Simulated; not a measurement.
Reactions of CH5ClGeOS, SMILES `C[O][GeH]([SH])[Cl]`.

Calculated with an electronic-structure code (gas phase, PBE0-D4/def2-TZVP geometries, no zero-point term in ΔE). CCSD(T)/CBS is the MP2 limit (def2-TZVPP, def2-QZVPP) plus CCSD(T) − MP2 in def2-TZVPP, frozen cores. This one scheme is used for every species. Functionals use def2-TZVPP. For Ga, Ge, Se outer-core shells are correlated without core-valence functions, which leaves a few kJ/mol of doubt a bond. Scalar relativity is left out up to krypton. Each species was taken in one conformer, which may not be the lowest.

| reaction | B2PLYP (kJ/mol) | r2SCAN-D4 (kJ/mol) | HF/CBS(def2) (kJ/mol) | ωB97M-V (kJ/mol) | CCSD(T)/CBS(def2) (kJ/mol) |
| --- | --- | --- | --- | --- | --- |
| `C[O][GeH]([SH])[Cl]` + `OC(F)(F)F` → `[F][GeH]([SH])[Cl]` + `COC(O)(F)F` | -41 | -40 | -45 | -41 | -39 |
| `C[O][GeH]([SH])[Cl]` + `CNCNC` → `C[NH][GeH]([Cl])[O]C` + `CNCS` | 37 | 42 | 35 | 39 | 33 |
| `C[O][GeH]([SH])[Cl]` + `NBF` → `C[O][Ge]([F])([SH])[Cl]` + `BN` | 70 | 71 | 70 | 71 | 70 |
| `C[O][GeH]([SH])[Cl]` + `C=C=COC` → `C[O][GeH]([Cl])[O]C` + `C=C=CS` | -8 | -2 | -14 | -3 | -8 |
| `C[O][GeH]([SH])[Cl]` + `[OH][GaH][SeH]` → `C[O][GeH]([Cl])[SeH]` + `[OH][GaH][SH]` | 2 | 2 | 5 | 2 | 2 |
| `C[O][GeH]([SH])[Cl]` + `CSC(C)N` → `C[O][GeH]([NH2])[Cl]` + `CSC(C)S` | 31 | 37 | 28 | 32 | 27 |
| `C[O][GeH]([SH])[Cl]` + silanol → `C[O][GeH]([Cl])[O][SiH3]` + H₂S | -6 | -2 | -23 | -6 | -8 |
| `C[O][GeH]([SH])[Cl]` + `C[SiH2]O` → `[SH][GeH2][Cl]` + `CO[SiH](C)O` | -74 | -75 | -84 | -77 | -74 |
| `C[O][GeH]([SH])[Cl]` + `O[SiH2][CH2][GeH2][OH]` → `C[O][GeH2][SH]` + `[OH][GeH2][CH2][SiH](O)Cl` | -29 | -31 | -27 | -31 | -31 |
| `C[O][GeH]([SH])[Cl]` + `CCl` → `C[O][Ge]([SH])([Cl])[Cl]` + CH₄ | -146 | -150 | -143 | -146 | -145 |

Largest T1 diagnostic: 0.014, for `[OH][GaH][SH]`.

Wall-clock times of runs on species here (3 to 15 atoms): PBE0-D4/def2-TZVPP single point (31 runs), 0.25 to 15 s each on 2 to 4 threads, plus one NVIDIA H100 GPU for 7 of the runs; PBE0-D4/def2-TZVP vibrational analysis (15 runs), 1.7 s to 2.5 min each on 2 to 4 threads. They ran on various AMD EPYC, Arm Neoverse and Intel Xeon processors (where recorded). Some hosts and some GPUs were shared with other jobs. The program was a development build.
